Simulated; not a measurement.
Task: The mean radii <r> (bohr) of the occupied orbitals of an atom or ion are listed with their occupations. Method: scalar-relativistic Kohn-Sham, BLYP, spin-polarised, spherical densities, point nucleus; computed with a radial shooting solver on a logarithmic mesh with Libxc functionals.

| orbital | occ. | <r> |
|---|---|---|
| 1s down | 1 | 0.01277 |
| 1s up | 1 | 0.01277 |
| 2s up | 1 | 0.05362 |
| 2s down | 1 | 0.05362 |
| 2p up | 3 | 0.05065 |
| 2p down | 3 | 0.05065 |
| 3s up | 1 | 0.1385 |
| 3s down | 1 | 0.1385 |
| 3p up | 3 | 0.1439 |
| 3p down | 3 | 0.1439 |
| 3d up | 5 | 0.1312 |
| 3d down | 5 | 0.1312 |
| 4s up | 1 | 0.2986 |
| 4s down | 1 | 0.2986 |
| 4p up | 3 | 0.3238 |
| 4p down | 3 | 0.3238 |
| 4d up | 5 | 0.3351 |
| 4d down | 5 | 0.3351 |
| 4f up | 7 | 0.3275 |
| 4f down | 7 | 0.3274 |
| 5s up | 1 | 0.6129 |
| 5s down | 1 | 0.6113 |
| 5p up | 3 | 0.6919 |
| 5p down | 3 | 0.6899 |
| 5d up | 5 | 0.8002 |
| 5d down | 5 | 0.7981 |
| 6p up | 3 | 1.542 |
| 6p down | 3 | 1.566 |
| 5f up | 6 | 1.094 |
| 7s up | 1 | 2.713 |
| 7s down | 1 | 2.747 |

Name the element and its charge. Open shells, if any, are filled with parallel spins first.

Result: Z = 96, curium, charge +4: Cm4+ in [Xe] 4f14 5d10 5f6 6p6 7s2. The 1s radius gives Z: for a bare nucleus <r> = (2 gamma + 1)/(2Z) with gamma = sqrt(1 - (Z/c)^2), 0.01264 bohr for Z = 96, and screening makes it slightly larger (0.01277 here). The occupations add up to 92, and the charge is Z minus that.

The run behind this took 0.47 s of wall time on one thread (processor not recorded).
